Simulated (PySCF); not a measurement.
Isomers of C6H15InO. Method: PBE0-D3(BJ)/def2-SVP geometry optimisation, gas phase, def2 core potentials past Kr in PySCF 2.14.0. One conformer each; no zero-point energy, no entropy. No frequencies were run at this level. Point groups hold within 0.08 Å.

Task: Order them by energy at this level, lowest first, and give relative energies in kcal/mol.
A. InEt2(OEt) (`CC[O][In]([CH2]C)[CH2]C`)
B. In(OCMe2)Me3 (`CC(C)=[O]->[In]([CH3])([CH3])[CH3]`)

Result: B (0.0), A (0.5).

Neighbours under 2.5 kcal/mol apart (CC(C)=[O]->[In]([CH3])([CH3])[CH3] and CC[O][In]([CH2]C)[CH2]C) can change places with a better method, another conformer or zero-point energy.

```
                            SMILES      E (Eh)  E rel (kcal/mol)  dipole (D)  point group       A, B, C (MHz)
CC(C)=[O]->[In]([CH3])([CH3])[CH3]  -502.42432               0.0        5.04      near Cs  1805, 726.7, 687.9
           CC[O][In]([CH2]C)[CH2]C  -502.42346               0.5        2.35           C1  1435, 907.6, 673.7
```

Task: How do the relative energies change in single points at KT2/pcSseg-1 (def2-TZVP on In) (no added dispersion term) on the same geometries?

Result: 
```tsv
SMILES	PBE0-D3(BJ)/def2-SVP (kcal/mol)	KT2/pcSseg-1 (def2-TZVP on In) (kcal/mol)	shift
CC(C)=[O]->[In]([CH3])([CH3])[CH3]	0.0	3.3	+3.3
CC[O][In]([CH2]C)[CH2]C	0.5	0.0	-0.5
```

Each column counts from its own lowest isomer. CC[O][In]([CH2]C)[CH2]C becomes the lowest; the largest shift is 3.3 kcal/mol.

Task: As an exercise, what shares would exp(−E/RT) give at 298.15 K from these electronic energies alone (no entropy, no degeneracies)?

Result: RT = 0.592 kcal/mol: CC(C)=[O]->[In]([CH3])([CH3])[CH3] 71.3 %, CC[O][In]([CH2]C)[CH2]C 28.7 %.

Wall time of the runs with 23 atoms in the input: KT2/pcSseg-1 In:def2-TZVP NMR shielding (2 runs), 66 s to 3.7 min each; PBE0-D3(BJ)/def2-SVP geometry optimisation (2 runs), 2.6 to 11 min each. They ran on one thread of AMD EPYC or Intel Xeon 6975P-C. The times give a sense of scale, and aren't a controlled comparison. The hosts were shared with other jobs, which can slow a run.
